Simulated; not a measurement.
Values are calculated unless marked as measured or tabulated.
Ar4+, configuration [Ne] 3s2 3p2.

Code: a radial shooting solver on a logarithmic mesh with Libxc functionals. Model: Dirac Kohn-Sham, PBE, spin-unpolarised, spherical densities, point nucleus; open shells fill j = l - 1/2 first.

Energy parts (Ry):
total: -1047.83846
kinetic: 1054.52280
electron-nucleus: -2433.56228
Hartree: 388.93487
exchange-correlation: -57.73385

Orbitals (lengths in bohr, moments of r in powers of bohr; <r^-3> diverges for s and p1/2; r(90%) holds 90 % of the orbital's charge):
orbital  occ.  eigenvalue (Ry)     <r^2>  r(90%)      <r>  <r^-3>  small-component weight
1s1/2       2        -234.5193  0.009885   0.153  0.08572       -                4.12e-03
2s1/2       2        -26.81822    0.2020   0.644   0.4126       -                6.65e-04
2p1/2       2        -22.02091    0.1730   0.618   0.3733       -                6.44e-04
2p3/2       4        -21.85523    0.1751   0.621   0.3756   126.3                6.39e-04
3s1/2       2         -5.99579     1.796    1.85    1.254       -                1.41e-04
3p1/2       2         -4.82478     2.055    2.01    1.333       -                1.23e-04
3p3/2       0         -4.80451     2.070    2.01    1.338   15.53                1.23e-04

The highest occupied level is 3p1/2 at -65.644 eV. For comparison, the ionisation energy in NIST's Atomic Spectra Database is 74.8 eV (semi-empirical). In exact Kohn-Sham theory the highest level is minus the ionisation energy, but local and semilocal functionals leave it too shallow, through self-interaction and a potential that decays too fast; potentials with the right tail come closer. The density falls to 0.001 e/bohr^3 at r = 2.78 bohr. Summed over all electrons, <r^2> = 9.171 bohr^2, which gives a Langevin (diamagnetic) susceptibility term of -7.26 x 10^-6 cm^3/mol.

Beside tabulated values, note that spin-unpolarised runs miss the spin-polarisation part of the exchange energy of open shells.

Cost: the calculation behind this took 0.06 s on one thread (processor not recorded).
